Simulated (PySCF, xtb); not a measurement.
Al(H)2(Cl)(HOMe) (CH6AlClO), SMILES CO.[AlH2][Cl] (of its parts, which are bonded in the computed structure), neutral, multiplicity 1.

GFN2-xTB run with xtb at its own geometry gives an orbital gap of 6.61 eV and a dipole moment of 6.11 D.

Geometry: PBE0-D3(BJ)/def2-SVP.

Task: What does PBE/def2-TZVP run with PySCF give? (The exact figures need the calculation; the answer reports its results.)

Result: gap 4.99 eV (levels -6.28 and -1.29 eV), dipole 5.69 D.
